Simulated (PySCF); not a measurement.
Species: phosphorus bromide difluoride, BrF₂P.
Bonds: F1–P2, P2–F3, P2–Br4.

Method used: core-valence-separated Tamm–Dancoff BHandHLYP/aug-pcX-1 (def2-SVPD on Br, def2-SVPD on P) in PySCF, non-relativistic, gas phase, PBE0-D3(BJ)/def2-SVP geometry.

Computed fluorine K-edge spectrum, Gaussian lines of 0.4 eV full width, highest printed point 100; it ends one width below the last computed root. BHandHLYP without relativity tends to put these K edges a few eV too low, so spacings mean more than positions.

| photon energy (eV) | absorption |
| --- | --- |
| 684.3 | 1 |
| 684.4 | 4 |
| 684.5 | 14 |
| 684.6 | 38 |
| 684.7 | 74 |
| 684.8 | 100 |
| 684.9 | 96 |
| 685.0 | 66 |
| 685.1 | 34 |
| 685.2 | 19 |
| 685.3 | 22 |
| 685.4 | 33 |
| 685.5 | 38 |
| 685.6 | 31 |
| 685.7 | 18 |
| 685.8 | 7 |
| 685.9 | 2 |
| 686.0 | 0 |
| 686.1 | 0 |
| 686.2 | 2 |
| 686.3 | 8 |
| 686.4 | 21 |
| 686.5 | 41 |
| 686.6 | 55 |
| 686.7 | 53 |
| 686.8 | 36 |
| 686.9 | 17 |
| 687.0 | 6 |
| 687.1 | 1 |
| 687.2 | 0 |
| 687.3 | 0 |
| 687.4 | 0 |
| 687.5 | 0 |
| 687.6 | 0 |
| 687.7 | 0 |
| 687.8 | 0 |
| 687.9 | 1 |
| 688.0 | 4 |
| 688.1 | 10 |
| 688.2 | 17 |
| 688.3 | 21 |
| 688.4 | 18 |
| 688.5 | 11 |
| 688.6 | 5 |
| 688.7 | 2 |
| 688.8 | 0 |
| 688.9 | 0 |
| 689.0 | 0 |
| 689.1 | 0 |
| 689.2 | 0 |
| 689.3 | 1 |
| 689.4 | 3 |
| 689.5 | 7 |

Q: Assign the maxima to core holes.

A: 4 maxima:
- 684.8 eV: F1/F3 (phosphorus-bound fluorine), 684.84 eV, f = 0.050, sum of 2, 100 % of the height at the exact maximum
- 685.5 eV: F1/F3 (phosphorus-bound fluorine), 685.49 eV, f = 0.018, sum of 2, 100 % of the height at the exact maximum
- 686.6 eV: F1/F3 (phosphorus-bound fluorine), 686.64 eV, f = 0.028, sum of 2, 100 % of the height at the exact maximum
- 688.3 eV: F1/F3 (phosphorus-bound fluorine), 688.31 eV, f = 0.010, sum of 2, 100 % of the height at the exact maximum

Roots within 0.03 eV on the same or equivalent atoms count as one line; shares under 12 % aren't listed.

Vibrational structure and lifetime widths aren't in the curve. The ionisation threshold wasn't computed; near and above it a finite basis only mimics Rydberg series and continuum. Relativistic effects, spin–orbit coupling among them, are left out although an element past zinc is present.

On one thread of an Arm Neoverse N1, no GPU, shared host, this took 6.4 s of wall time and 0.50 GiB of memory at its peak.
